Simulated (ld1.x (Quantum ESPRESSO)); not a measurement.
**PBE RRKJ dataset for Yb, scalar-relativistic all-electron reference.**

- Element: Yb
- Generator: ld1.x (Quantum ESPRESSO) 7.5
- Type: norm-conserving RRKJ (Kleinman–Bylander form)
- Functional: PBE
- Relativity: scalar-relativistic
- Frozen core: [Kr] 4d10 4f14
- Valence charge: 10
- Reference configuration: 5s2 5p6 5d0 6s1.75 6p0.25
- Partial waves: 5s (bound): rc 1.35 bohr; 5p (bound): rc 1.80 bohr; 5d (bound, empty): rc 3.75 bohr
- Local potential: all-electron potential smoothed inside 1.15 bohr (lloc = -1)
- Core correction: none
- rho0: 0.001

Occupied shells without a wave of their own: 6p, 6s. They enter only through the test configuration that unscreens the potential.

Problem. Does the generator finish with these settings?

Solution. No. ld1.x (Quantum ESPRESSO) 7.5 stopped with "run_pseudo: Errors in PS-KS equation": the pseudo-atom solver did not find the valence states with the expected number of nodes, which is the usual sign of a ghost state. Before that it printed "Warning: n=2, l=0 expected 1 nodes, found 2".

The calculation behind this lasted 1.2 s of wall time on one thread (processor not recorded).
